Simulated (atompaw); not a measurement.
**silicon (Si): PAW (atompaw) pseudisation with PBE, scalar-relativistic reference atom.**

The input file (atompaw 4.2.0.5):

```
Si 14
GGA-PBE scalarrelativistic loggrid 1500 logderivrange -3 5 201
3 3 0 0 0 0
3 1 1
0 0 0
c
c
v
c
v
2
2.40 2.10 2.10 1.40
y
0.65
n
y
-0.15
n
y
0.05
y
1.7
n
custom polynom2 7 10 vanderbiltortho sinc
bessel
2.40
1.90
2.40
2.40
2.40
2.20
PWSCFOUT
UPFDX 0.0125d0 UPFXMIN -7.d0 UPFZMESH 14.d0
END
```

Command:

```bash
atompaw < Si.input > Si.log
```

Resulting log (summary file):

```
Completed calculations for Si (AE)

 Exchange-correlation type: GGA, Perdew-Burke-Ernzerhof

 Radial integration grid is logarithmic
 r0 =   5.6515946E-04 h =   7.9122324E-03   n =      1500 rmax =   8.0000000E+01

 Scalar relativistic calculation

 AEatom converged in  21 iterations
   nz     =  14.00
   delta  =       3.603458756148E-17

 All Electron Orbital energies:
  n  l      occupancy      energy
  1  0      2.0000000E+00 -1.3197580E+02
  2  0      2.0000000E+00 -1.0951410E+01
  3  0      2.0000000E+00 -1.3990065E+00
  2  1      6.0000000E+00 -7.7229278E+00
  3  1      1.0000000E+00 -8.5669835E-01

 Total energy
   Total                    :     -579.10480082513959

 ---
 Completed calculations for Si (SC)

 Exchange-correlation type: GGA, Perdew-Burke-Ernzerhof

 Radial integration grid is logarithmic
 r0 =   5.6515946E-04 h =   7.9122324E-03   n =      1500 rmax =   8.0000000E+01

 Scalar relativistic calculation

 SCatom converged in   1 iterations
   nz     =  14.00
   delta  =       1.821970708386E-17

 Valence Electron Orbital energies:
  n  l      occupancy      energy
   3  0      2.0000000E+00 -1.3990065E+00
   3  1      1.0000000E+00 -8.5669835E-01

 Total energy
   Total                    :     -579.10480082574861
   Valence                  :      -45.76989711326046

 PAW parameters:
       lmax =            2
         rc =    2.4029077890855985
        irc =         1057
   rc_shape =    2.1004209338170639
    rc_vloc =    2.1004209338170639
    rc_core =    1.4028139122849836
   Vloc: truncated form - Vps(r)=A.sin(qr)/r for r<rc
   Projector type: improved polynomial pseudization + Vanderbilt ortho.
   Sinc^2 compensation charge shape zeroed at   2.1004E+00

 Number of basis functions     6
 No.   n  nodes  l      Energy         Cp coeff         Occ
  1    3    2    0   -0.1399006E+01 -0.1413866E+03  0.2000000E+01
  2  999    3    0    0.6500000E+00 -0.7096424E+01  0.0000000E+00
  3    3    1    1   -0.8566983E+00 -0.1355195E+02  0.1000000E+01
  4  999    2    1   -0.1500000E+00 -0.1448846E+01  0.0000000E+00
  5  999    0    2    0.5000000E-01 -0.4978689E+01  0.0000000E+00
  6  999    1    2    0.1700000E+01 -0.7272407E-03  0.0000000E+00

 Eigenvalues of overlap operator (in the basis of projectors):
    1        8.07918666E-04
    2        1.41808874E-01
    3        3.77023459E-01
    4        8.14779179E+00
    5        5.09617732E+02
    6        3.49667758E+03

 Orbital leakage outside PAW augmentation regions
   orb  is_core?  %out_of_sphere
   1 0    T           0.00
   2 0    T           0.00
   3 0    F          28.82
   2 1    T           0.01
   3 1    F          46.49

 Summary of PAW energies
   Total valence energy     :    -45.76990696933732
   Smooth energy            :      4.83622727356187
   One center               :    -50.60613424289919
   Smooth kinetic           :      1.93216539239963
   Vloc energy              :      1.00265800650118
   Smooth exch-corr         :     -2.60107537746048
   One-center xc            :    -38.23248783717523
```

Note: ghost state, extra bound levels that the all-electron valence spectrum of the same l lacks: s at -52.5 eV. A true bound ghost makes a file unfit for plane-wave use.

The run took about 1.4 s on one core of a shared server CPU.
